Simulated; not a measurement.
`[CH3][Al]([Cl])[BH]O` + `[AlH2][SiH3]` → `OB[SiH2][AlH2]` + `[CH3][AlH][Cl]`  (formal exchange of groups at a B–Al bond)

Calculated with an electronic-structure code (gas phase, PBE0-D4/def2-TZVP geometries, no zero-point term in ΔE). CCSD(T)/CBS adds triple-zeta CCSD(T) − MP2 to the extrapolated MP2 energy (def2 sets, frozen cores). This one scheme is used for every species. One conformer a species, not always the lowest.

| species | CCSD(T)/CBS(def2) energy (Eh) |
| --- | --- |
| `[CH3][Al]([Cl])[BH]O` | -842.93232 |
| `[AlH2][SiH3]` | -534.06280 |
| `OB[SiH2][AlH2]` | -634.67870 |
| `[CH3][AlH][Cl]` | -742.32416 |

Question: Work out ΔE.

Answer: ΔE = (-634.67870) + (-742.32416) − (-842.93232) − (-534.06280) = -0.00774 Eh = -20.3 kJ/mol.

Largest T1 diagnostic among the species: 0.015.

In def2-TZVPP, CCSD(T) changes the Hartree–Fock value by −4.6 kJ/mol (the triples alone add −1.3 kJ/mol) and MP2 changes it by −7.1 kJ/mol.

Wall-clock times of runs on species here: PBE0-D4/def2-TZVP vibrational analysis (3 runs), 44 to 63 s each. They ran on 2 threads of AMD EPYC 9B45 (where recorded). Some shared hosts; development build.
